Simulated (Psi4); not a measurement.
Psi4 was given this input for N,N-dimethylacetamide in a triplet state (its ground state is a singlet), with one C–H bond stretched to 1.3 times its relaxed length:
```
memory 2 GB

molecule {
0 3
C    -1.64152590   -0.45306691   -0.65776818
N    -0.64574011    0.23343216    0.10685618
C    -0.93627875    0.37511934    1.50063280
C     0.70857036   -0.24991731   -0.25698073
C     1.83775129    0.43318640    0.50010612
O     0.88518313   -0.42430812   -1.53561110
H    -2.60817453    0.03162618   -0.51998919
H    -1.32124666   -0.41190406   -1.70258188
H    -1.76504313   -1.83312384   -0.30791013
H    -0.26404130    1.10315755    1.94950906
H    -0.84390322   -0.57533533    2.04704349
H    -1.96388122    0.72382060    1.61177281
H     2.76969741    0.15967388    0.01431978
H     1.73470914    1.52293415    0.47657954
H     1.86099316    0.08918673    1.53294838
}

set {
  basis 3-21g
  reference uks
}

energy('pbe0')
print_variables()
```

Q: What nuclear repulsion energy does PBE0/3-21G (Psi4 1.11) give?

A: 247.5779 Eh

Q: Estimate the number of basis functions that PBE0/3-21G returns for this input.

A: 72

Q: Give the total energy at the level PBE0/3-21G.

A: -285.7309 Eh

Q: Predict the dipole moment from PBE0/3-21G.

A: 2.66 D

Q: What is the computed <S^2> (PBE0/3-21G)?

A: 2.006

These values belong to the state on which the SCF converged, which isn't shown to be the lowest.

Q: Roughly what does it cost on one core?

A: about 29 core-seconds (a rough figure).
